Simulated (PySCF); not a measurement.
Cl3Y, singlet, at a GFN2-xTB geometry (such geometries of metal compounds can be far from the true shape) (core potentials on Y); M06/def2-SV(P) run with PySCF.

Starting point, a job that works:

Input for PySCF:
```python
from pyscf import gto, scf, dft

mol = gto.Mole()
mol.atom = '''
    Y     0.232733    0.605988    0.376407
    Cl    1.713069   -0.829119   -0.868297
    Cl   -0.876407   -1.257959    1.423178
    Cl   -1.370579    0.696870   -1.418403
'''
mol.basis = 'def2-sv(p)'
mol.ecp = {'Y': 'def2-sv(p)'}
mol.charge = 0
mol.spin = 0
mol.verbose = 4
mol.build()

mf = dft.RKS(mol)
mf.xc = 'm06'
mf.kernel()
```

It converges to -1418.64092 Eh.

Edit:
```diff
 mol.spin = 0
+mol.max_memory = 4
 mol.build()
```

What happens when this is run?

max_memory was typed in GB, but PySCF reads MB. The program accepts it and gives the same energy as the correct input, -1418.64092 Eh, so here the slip does no harm.

Edit:
```diff
 mf.xc = 'm06'
-mf.kernel()
+mf.kernel
+print('E =', mf.e_tot)
```

Predict the outcome of the edited job.

mf.kernel was named but not called. No SCF is run; the script ends without an error and prints an energy of 0.

Edit:
```diff
 mf = dft.RKS(mol)
-mf.xc = 'm06'
+mf.XC = 'm06'
 mf.kernel()
```

What happens when this is run?

The functional was set on a name that is no attribute, so the default LDA ran. The run ends without an error, but with the wrong result: -1414.16750 Eh against -1418.64092 Eh for the correct input (4.47 Eh). Signs: functional in use LDA,VWN in place of m06.

Edit:
```diff
 mf = dft.RKS(mol)
-mf.xc = 'm06'
+mf0 = mf
+mf = mf0.density_fit(auxbasis='def2-universal-jkfit')
+mf0.xc = 'm06'
 mf.kernel()
```

Predict the outcome of the edited job.

xc was set on the first object after density_fit() had made a second one. The run ends without an error, but with the wrong result: -1414.16753 Eh against -1418.64092 Eh for the correct input (4.47 Eh). Signs: functional in use LDA,VWN in place of m06.
